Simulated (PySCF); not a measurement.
Structure elucidation problem

The spectra below were simulated for a compound C8H12.

$^{1}$H NMR (400 MHz, computed): δ 6.66 (m, 2H), 2.47 (m, 2H), 1.50 (m, 4H), 1.28 (m, 4H).

$^{13}$C{$^{1}$H} NMR (computed): δ 143.1 (CH, 2C), 33.3 (CH, 2C), 28.5 (CH2, 4C).

All values are calculated (PySCF 2.14.0 with density-fitted response routines): structure optimised with GFN2-xTB, PBE0/pcSseg-1 with gauge-including orbitals. No relativistic terms, a single conformation, equivalent nuclei averaged, in vacuum.

Referencing at the same level of theory: TMS for $^{1}$H (σ = 31.72 ppm) and $^{13}$C (σ = 186.93 ppm).

Q: Choose the structure that fits.
A. CC1=CC=C[C@@H](C)C1
B. CC1=C(C)CC=CC1
C. C1=C[C@H]2CC[C@@H]1CC2
D. C=C=C=C(C)CCC
E. C=C[C@H](C)C1=CCC1

A: C. 

Rings plus π bonds: 3 (2 rings in the answer). 3 carbon signals for 8 carbons: some carbons are equivalent by symmetry or fast rotation. Carbon types of the structure: 4 × CH, 4 × CH2, which accounts for all hydrogens. δC 143.1: alkene CH; as expected for a trigonal carbon in a double bond. δC 33.3: allylic sp3 CH; saturated and bonded to C and H only. δC 28.5: sp3 CH2 in a ring; a saturated carbon with 2 carbon neighbours and no heteroatom attached. δH 6.66: hydrogen on an alkene CH; a vinylic proton, deshielded by the sp2 carbon and the C=C anisotropy. δH 2.47: hydrogen on an allylic sp3 CH; allylic position.

The others: C=C[C@H](C)C1=CCC1 would give 8 carbon signals, not 3; CC1=C(C)CC=CC1 would give 4 carbon signals, not 3; CC1=CC=C[C@@H](C)C1 would give 8 carbon signals, not 3; C=C=C=C(C)CCC would give 8 carbon signals, not 3.

Shifts are as computed. Against solution values, carbons near 30 ppm lie about +3 ppm off and those near 130 ppm about +5 ppm. Of 1211 compounds with measured shifts, 218 miss one by over three times the rms of a fit or turn the order of signals round; such compounds aren't used in these exercises. No couplings were computed; multiplicities are counted from neighbouring protons, with m where these are inequivalent, close in shift, in a saturated or five-membered ring or joined by F or P, and br s for small geminal =CH2 splittings.

Time and hardware: 5 timed runs behind this (PBE0/pcSseg-1 NMR shielding; inputs of 20 atoms) took 32 to 58 s of wall time each (median 36 s), on one thread of Arm Neoverse N1 or Arm Neoverse V1 (where recorded). Some hosts were shared, so the times are rough.
